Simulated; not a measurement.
Results of a calculation; reference values are marked as such.
Pu V, 90 electrons, occupied as [Xe] 4f14 5d10 5f4 6s1 6p6 7p1 (not the ground configuration).

Code: a radial shooting solver on a logarithmic mesh with Libxc functionals. Model: scalar-relativistic Kohn-Sham, PBEsol, spin-polarised, spherical densities, finite nucleus; open shells are filled with parallel spins first (spin-orbit coupling, left out, can overturn this in heavy ions); Fermi nuclear charge, rms radius 5.8948 fm.

Energy parts (eV):
| part | energy |
|---|---|
| total | -803742.02 |
| kinetic | 952390.23 |
| electron-nucleus | -2036889.69 |
| Hartree | 293866.56 |
| exchange-correlation | -13109.13 |

Orbitals (lengths in bohr, moments of r in powers of bohr; r(max) is where P^2 peaks):
| orbital | occ. | eigenvalue (eV) | <r> | r(max) | <1/r> | <r^2> |
|---|---|---|---|---|---|---|
| 1s up | 1 | -122187.8 | 0.01323 | 0.007820 | 127.4 | 0.0002465 |
| 1s down | 1 | -122187.7 | 0.01323 | 0.007820 | 127.4 | 0.0002465 |
| 2s up | 1 | -23079.83 | 0.05551 | 0.04675 | 30.05 | 0.003671 |
| 2s down | 1 | -23079.76 | 0.05551 | 0.04675 | 30.05 | 0.003671 |
| 2p up | 3 | -19055.07 | 0.05200 | 0.04016 | 24.82 | 0.003317 |
| 2p down | 3 | -19055.00 | 0.05200 | 0.04016 | 24.82 | 0.003317 |
| 3s up | 1 | -5906.600 | 0.1432 | 0.1325 | 11.06 | 0.02351 |
| 3s down | 1 | -5906.069 | 0.1432 | 0.1325 | 11.06 | 0.02351 |
| 3p up | 3 | -4794.590 | 0.1479 | 0.1357 | 9.596 | 0.02541 |
| 3p down | 3 | -4794.038 | 0.1479 | 0.1357 | 9.596 | 0.02540 |
| 3d up | 5 | -3857.392 | 0.1347 | 0.1110 | 8.881 | 0.02119 |
| 3d down | 5 | -3856.947 | 0.1347 | 0.1110 | 8.881 | 0.02119 |
| 4s up | 1 | -1561.403 | 0.3094 | 0.2945 | 4.836 | 0.1080 |
| 4s down | 1 | -1560.995 | 0.3095 | 0.2946 | 4.835 | 0.1080 |
| 4p up | 3 | -1198.170 | 0.3341 | 0.3158 | 4.233 | 0.1267 |
| 4p down | 3 | -1197.796 | 0.3341 | 0.3158 | 4.233 | 0.1267 |
| 4d up | 5 | -842.4388 | 0.3462 | 0.3186 | 3.824 | 0.1379 |
| 4d down | 5 | -842.0264 | 0.3462 | 0.3186 | 3.824 | 0.1378 |
| 4f up | 7 | -469.4392 | 0.3404 | 0.2754 | 3.484 | 0.1354 |
| 4f down | 7 | -468.8633 | 0.3403 | 0.2754 | 3.484 | 0.1352 |
| 5s up | 1 | -389.6346 | 0.6393 | 0.6085 | 2.198 | 0.4567 |
| 5s down | 1 | -387.8809 | 0.6381 | 0.6080 | 2.204 | 0.4548 |
| 5p up | 3 | -275.8932 | 0.7201 | 0.6770 | 1.892 | 0.5815 |
| 5p down | 3 | -273.6303 | 0.7180 | 0.6759 | 1.899 | 0.5781 |
| 5d up | 5 | -158.5475 | 0.8381 | 0.7619 | 1.581 | 0.7962 |
| 5d down | 5 | -155.6794 | 0.8347 | 0.7594 | 1.589 | 0.7900 |
| 6s up | 1 | -97.4055 | 1.360 | 1.270 | 0.9741 | 2.055 |
| 6s down | 0 | -93.9741 | 1.370 | 1.273 | 0.9658 | 2.087 |
| 6p up | 3 | -67.5284 | 1.619 | 1.490 | 0.8021 | 2.921 |
| 6p down | 3 | -64.7918 | 1.639 | 1.503 | 0.7888 | 2.995 |
| 5f up | 4 | -51.3233 | 1.188 | 0.9620 | 1.093 | 1.660 |
| 5f down | 0 | -48.0166 | 1.198 | 0.9553 | 1.090 | 1.698 |
| 7p up | 1 | -26.9101 | 3.422 | 3.289 | 0.3717 | 12.93 |
| 7p down | 0 | -25.2617 | 3.412 | 3.291 | 0.3746 | 12.88 |

The highest occupied level is 7p up at -26.910 eV. The configuration is held as typed, so some empty levels lie below it. The electron density at the nucleus is 8.013e+06 e/bohr^3 (large components only). The density falls to 0.001 e/bohr^3 at r = 4.35 bohr. Spin moment in Bohr magnetons: 6. Summed over all electrons, <r^2> = 56.39 bohr^2, which gives a Langevin (diamagnetic) susceptibility term of -44.7 x 10^-6 cm^3/mol.

Timing: the run behind this took 2.9 s on one thread (processor not recorded).
